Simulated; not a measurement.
Np2+, 91 electrons, occupied as [Hg] 5f5 6p4 6d2 (not the ground configuration).

Method: Dirac Kohn-Sham, AM05, spin-unpolarised, spherical densities, finite nucleus; open shells fill j = l - 1/2 first; Fermi nuclear charge, rms radius 5.7436 fm; computed with a radial shooting solver on a logarithmic mesh with Libxc functionals.

Energy parts (hartree):
part                       energy
total                 -28844.3443
kinetic                35467.6662
electron-nucleus      -74541.3939
Hartree                10703.3682
exchange-correlation    -473.9849

Orbitals (lengths in bohr, moments of r in powers of bohr):
| orbital | occ. | eigenvalue (hartree) | <r^4> | <r^2> | <1/r> | small-component weight |
|---|---|---|---|---|---|---|
| 1s1/2 | 2 | -4360.943 | 1.857e-07 | 0.0002545 | 124.7 | 1.30e-01 |
| 2s1/2 | 2 | -818.3569 | 0.00002504 | 0.003740 | 31.63 | 3.08e-02 |
| 2p1/2 | 2 | -790.4376 | 0.00001424 | 0.002567 | 31.62 | 3.10e-02 |
| 2p3/2 | 4 | -642.1912 | 0.00002736 | 0.003730 | 23.07 | 2.61e-02 |
| 3s1/2 | 2 | -207.6706 | 0.0008903 | 0.02420 | 11.50 | 1.06e-02 |
| 3p1/2 | 2 | -194.7515 | 0.0007518 | 0.02169 | 11.42 | 1.06e-02 |
| 3p3/2 | 4 | -160.5027 | 0.001210 | 0.02780 | 9.154 | 9.12e-03 |
| 3d3/2 | 4 | -139.7427 | 0.0007631 | 0.02082 | 9.061 | 9.02e-03 |
| 3d5/2 | 6 | -132.8266 | 0.0008741 | 0.02244 | 8.609 | 8.66e-03 |
| 4s1/2 | 2 | -53.58987 | 0.01799 | 0.1120 | 4.933 | 3.86e-03 |
| 4p1/2 | 2 | -47.71275 | 0.01823 | 0.1114 | 4.828 | 3.77e-03 |
| 4p3/2 | 4 | -38.72663 | 0.02809 | 0.1388 | 4.047 | 3.20e-03 |
| 4d3/2 | 4 | -29.28623 | 0.02927 | 0.1378 | 3.870 | 3.00e-03 |
| 4d5/2 | 6 | -27.63758 | 0.03297 | 0.1464 | 3.711 | 2.86e-03 |
| 4f5/2 | 6 | -15.21129 | 0.03452 | 0.1392 | 3.449 | 2.52e-03 |
| 4f7/2 | 8 | -14.77757 | 0.03657 | 0.1435 | 3.389 | 2.47e-03 |
| 5s1/2 | 2 | -12.35378 | 0.3210 | 0.4783 | 2.199 | 1.26e-03 |
| 5p1/2 | 2 | -10.04367 | 0.3837 | 0.5183 | 2.088 | 1.16e-03 |
| 5p3/2 | 4 | -7.88219 | 0.5991 | 0.6471 | 1.796 | 9.66e-04 |
| 5d3/2 | 4 | -4.48553 | 1.015 | 0.8188 | 1.572 | 7.69e-04 |
| 5d5/2 | 6 | -4.16533 | 1.160 | 0.8746 | 1.511 | 7.26e-04 |
| 6s1/2 | 2 | -2.33280 | 7.740 | 2.325 | 0.9242 | 3.04e-04 |
| 6p1/2 | 2 | -1.66153 | 12.39 | 2.901 | 0.8201 | 2.44e-04 |
| 6p3/2 | 2 | -1.30685 | 21.25 | 3.791 | 0.7013 | 1.87e-04 |
| 5f5/2 | 5 | -0.66754 | 11.72 | 2.342 | 0.9678 | 3.23e-04 |
| 5f7/2 | 0 | -0.63265 | 13.36 | 2.487 | 0.9415 | 3.07e-04 |
| 6d3/2 | 2 | -0.56488 | 97.26 | 7.778 | 0.4854 | 8.95e-05 |
| 6d5/2 | 0 | -0.53727 | 113.4 | 8.410 | 0.4651 | 8.26e-05 |

The highest occupied level is 6d3/2 at -15.371 eV. The configuration is held as typed, so some empty levels lie below it. Summed over all electrons, <r^2> = 63.27 bohr^2, which gives a Langevin (diamagnetic) susceptibility term of -50.1 x 10^-6 cm^3/mol.

Time and hardware: the run behind this needed 0.18 s (wall time) on one thread (processor not recorded).
